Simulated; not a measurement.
The numbers below are computed, except where a source is named.
All-electron atom: Fr4.75+ in [Hg] 6p(up 2, down 0.25) (fractional occupations, a model configuration). Level of theory: scalar-relativistic Kohn-Sham, BLYP, spin-polarised, spherical densities, finite nucleus; Fermi nuclear charge, rms radius 5.6951 fm (a radial shooting solver on a logarithmic mesh with Libxc functionals).

Normalised radial functions P(r) = r R(r), r in bohr:

```
   r/bohr * 6s down, o 6p down (the largest magnitude, 0.93, reaches the edge; | marks zero, & curves that meet)
 0.001867                             o *
 0.002173                             o *
  0.00251                             o  *
 0.002921                             o  *
 0.003374                             o  *
 0.003897                             o  *
 0.004536                             |o *
 0.005239                             |o *
 0.006099                             |o *
 0.007043                             |o *
 0.008134                             |o *
  0.00947                             | o*
  0.01094                             | &
  0.01273                             | &
   0.0147                             |* o
  0.01698                             *  o
  0.01977                            *|   o
  0.02283                           * |   o
  0.02658                          *  |   o
  0.03069                         *   |   o
  0.03573                        *    |   o
  0.04127                        *    |   o
  0.04766                        *    |  o
  0.05548                          *  | o
  0.06408                            *o
   0.0746                           o |*
  0.08615                         o   |   *
  0.09949                        o    |     *
   0.1158                       o     |      *
   0.1338                       o     |      *
   0.1557                         o   |   *
   0.1798                             &
   0.2094                        *    |   o
   0.2418                    *        |      o
   0.2792                   *         |        o
   0.3251                     *       |       o
   0.3754                           * |    o
   0.4371                            o|    *
   0.5048                      o      |           *
   0.5829                 o           |              *
   0.6786                o            |             *
   0.7837                  o          |      *
   0.9124                        o *  |
    1.054                *            |  o
    1.217       *                     |           o
    1.417  *                          |                   o
    1.636  *                          |                       o
    1.905      *                      |                        o
      2.2           *                 |                     o
    2.561                  *          |                o
    2.957                      *      |           o
    3.416                          *  |      o
    3.976                            *|  o
    4.592                             *o
    5.346                             &
    6.174                             &
```

6s down: eigenvalue -73.897 eV, 5 radial nodes at r = 0.0170, 0.0690, 0.177, 0.394, 0.877 bohr, <r> = 1.66 bohr, 90 % of the charge inside 2.34 bohr. 6p down: eigenvalue -54.652 eV, 4 radial nodes at r = 0.0641, 0.183, 0.427, 0.997 bohr, <r> = 1.97 bohr, 90 % of the charge inside 2.80 bohr.

Time and hardware: the run behind this took 0.32 s of wall time on one thread (processor not recorded).
